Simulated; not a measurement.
Results of a calculation; reference values are marked as such.
Mt0.3+, 108.7 electrons, occupied as [Rn] 5f13.7 6d7 7s2 (fractional occupations, a model configuration).

Level of theory: Dirac Kohn-Sham, PBE, spin-unpolarised, spherical densities, point nucleus; open shells are shared between the two j in proportion to 2j + 1 (a radial shooting solver on a logarithmic mesh with Libxc functionals).

Energy parts (hartree):
| part | energy |
|---|---|
| total | -44067.1806 |
| kinetic | 62243.4731 |
| electron-nucleus | -121465.2289 |
| Hartree | 15821.5713 |
| exchange-correlation | -666.9962 |

Orbitals (lengths in bohr, moments of r in powers of bohr; r(max) is where P^2 peaks):
orbital     occ.  eigenvalue (hartree)    r(max)
1s1/2          2             -6575.971  0.005604
2s1/2          2             -1318.598   0.03629
2p1/2          2             -1276.025   0.02420
2p3/2          4             -932.8820   0.03572
3s1/2          2             -350.2543    0.1042
3p1/2          2             -331.3842   0.09537
3p3/2          4             -248.8934    0.1178
3d3/2          4             -222.0433   0.08924
3d5/2          6             -207.5434   0.09477
4s1/2          2             -98.38718    0.2310
4p1/2          2             -89.58423    0.2260
4p3/2          4             -66.34683    0.2673
4d3/2          4             -53.40324    0.2534
4d5/2          6             -49.56365    0.2641
4f5/2          6             -32.54759    0.2169
4f7/2          8             -31.43142    0.2214
5s1/2          2             -24.77356    0.4625
5p1/2          2             -20.98073    0.4689
5p3/2          4             -14.48773    0.5476
5d3/2          4              -9.17506    0.5689
5d5/2          6              -8.24609    0.5916
6s1/2          2              -4.27353    0.9299
6p1/2          2              -2.98684    0.9855
5f5/2    5.87143              -2.08010    0.6485
5f7/2    7.82857              -1.89819    0.6616
6p3/2          4              -1.73585     1.186
7s1/2          2              -0.39230     2.236
6d3/2        2.8              -0.37769     1.471
6d5/2        4.2              -0.29179     1.567

The highest occupied level is 6d5/2 at -7.940 eV. The density falls to 0.001 e/bohr^3 at r = 4.43 bohr. Summed over all electrons, <r^2> = 78.60 bohr^2, which gives a Langevin (diamagnetic) susceptibility term of -62.3 x 10^-6 cm^3/mol.

The calculation behind this took 0.31 s on one thread of Arm Neoverse N1. The host was shared with other jobs, which can slow a run.
